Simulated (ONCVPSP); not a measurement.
**PBEsol ONCV dataset for neptunium (Np), scalar-relativistic all-electron reference.**

- Element: neptunium (Np)
- Generator: ONCVPSP 4.0.1
- Type: optimised norm-conserving Vanderbilt (ONCV)
- Functional: PBEsol
- Relativity: scalar-relativistic
- Frozen core: [Xe] 4f14 5d10 6s2
- Valence charge: 13
- Reference configuration: 5f4 6p6 6d1 7s2
- Partial waves: 7s: rc 3.15 bohr, ncon 4, nbas 8, qcut 1.6 1/bohr, 2 projectors, debl 3.6 Ha; 6p: rc 2.50 bohr, ncon 4, nbas 6, qcut 5.4 1/bohr, 2 projectors, debl 1.2 Ha; 6d: rc 2.50 bohr, ncon 3, nbas 7, qcut 3.6 1/bohr, 3 projectors, debl 1.8 Ha; 5f: rc 1.15 bohr, ncon 3, nbas 6, qcut 8.9 1/bohr, 1 projector
- Local potential: polynomial inside 0.75 bohr (lpopt 1, dvloc0 2 Ha)
- Core correction: Teter function, fcfact 1.75, rcfact 1.65

Problem. Does the generator finish with these settings?

Solution. No. ONCVPSP 4.0.1 stopped with "test_data: must have ncon+3 <= nbas <= ncon+5, l= 1": the input breaks a rule of the program on the basis size: nbas must lie between ncon + 3 and ncon + 5.

Run time: the ONCVPSP run behind this lasted 0.01 s of wall time on one thread (processor not recorded).
